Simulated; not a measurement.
Consider the cleavage of the Ge–B bond: `[BH2][GeH2][F]` + `[CH3][Zn][TeH]` → `[CH3][Zn][Te][GeH2][F]` + BH₃.

Gas-phase electronic energies from the program, PBE0-D4/def2-TZVP geometries. CCSD(T)/CBS adds triple-zeta CCSD(T) − MP2 to the extrapolated MP2 energy (def2 sets, frozen cores). This one scheme is used for every species. Functionals use def2-TZVPP. B3LYP here is the variant with VWN-RPA as its local correlation; programs differ in this. HSE06 is defined as in plane-wave codes. Elements past krypton have def2 core potentials. For Ge, Te outer-core shells are correlated without core-valence functions, which leaves a few kJ/mol of doubt a bond. Scalar relativity is left out up to krypton. Each species was taken in one conformer, which may not be the lowest.

`[BH2][GeH2][F]`:

```xyz
7

B    -0.331    1.217    0.028
Ge    0.173   -0.768   -0.084
F     1.078   -1.238    1.341
H    -0.018    1.890    0.960
H    -0.954    1.709   -0.865
H     1.098   -1.100   -1.271
H    -1.046   -1.710   -0.110
```

`[CH3][Zn][TeH]`:

```xyz
7

C    -0.632   -0.517   -1.133
Zn   -0.001    0.421    0.448
Te    0.804    1.626    2.476
H    -0.627    0.146   -2.000
H     0.015   -1.371   -1.347
H    -1.648   -0.885   -0.980
H     2.090    0.579    2.536
```

`[CH3][Zn][Te][GeH2][F]`:

```xyz
10

C     2.367   -0.156   -0.419
Zn    0.724   -0.172    0.621
Te   -1.118   -0.285    2.368
Ge   -2.439    0.186    0.282
F    -1.121    0.260   -0.925
H     3.135    0.446    0.071
H     2.751   -1.170   -0.545
H     2.164    0.266   -1.406
H    -3.351   -0.940   -0.231
H    -3.113    1.563    0.184
```

BH₃:

Z-matrix (Å, degrees):
```
B
H 1 1.193
H 1 1.193 2 120.0
H 1 1.193 2 120.0 3 180.0
```

Task: Is it downhill or uphill in electronic energy at CCSD(T)/CBS, and by how much? (Best estimate.)

Result: The calculation gave: Downhill: ΔE = -22.7 kcal/mol.

Task: What do these levels give: revPBE-D4, B3LYP-D4, r2SCANh-D4, HSE06-D4, B3LYP, HSE06, CAM-B3LYP, HF/def2-TZVPP, CCSD/def2-TZVPP, MP2/def2-QZVPP, MP2/CBS(def2), CCSD/CBS(def2)? (Best estimate.)

Result: Computed: revPBE-D4 -20.5, B3LYP-D4 -22.0, r2SCANh-D4 -22.7, HSE06-D4 -21.8, B3LYP -19.6, HSE06 -20.5, CAM-B3LYP -19.8, HF/def2-TZVPP -22.1, CCSD/def2-TZVPP -21.1, MP2/def2-QZVPP -25.1, MP2/CBS(def2) -25.5, CCSD/CBS(def2) -22.0 kcal/mol.

Largest T1 diagnostic among the species: 0.013.

From PBE to PBE0 (25 % exact exchange), in def2-TZVPP and without D4, ΔE moves by −1.3 kcal/mol. The D4 term adds −2.4 kcal/mol with B3LYP and −1.3 kcal/mol with PBE0; it sums over pairs of atoms, weighted by their polarisabilities, and B3LYP, whose exchange is more repulsive, gets the larger term. Leaving LDA and LC-ωPBE aside and taking each functional with its dispersion term where it has one, the values, not all of them listed here, spread over 4.4 kcal/mol, from BHLYP-D4 to B97M-V.

Wall times of runs on species here (4 to 10 atoms): HSE06-D4/def2-TZVPP single point, 0.45 s on 2 threads; PBE0-D4/def2-TZVPP single point (4 runs), 0.45 to 2 s each on 2 to 4 threads, plus one NVIDIA H100 GPU for one of the runs; BHLYP-D4/def2-TZVPP single point (4 runs), 0.4 to 2.9 s each on 2 to 4 threads, plus one NVIDIA H100 GPU for one of the runs; B97M-V/def2-TZVPP single point (4 runs), 1.1 to 7.5 s each on 2 to 4 threads, plus one NVIDIA H100 GPU for one of the runs; PBE0-D4/def2-TZVP relaxation (4 runs), 2 to 21 s each on 2 to 4 threads, plus one NVIDIA H100 GPU for one of the runs; PBE0-D4/def2-TZVP vibrational analysis (4 runs), 3.5 to 82 s each on 2 to 4 threads, plus one NVIDIA H100 GPU for one of the runs. They ran on various AMD EPYC and Arm Neoverse processors (where recorded). Some hosts and some GPUs were shared, and the program was a development build.
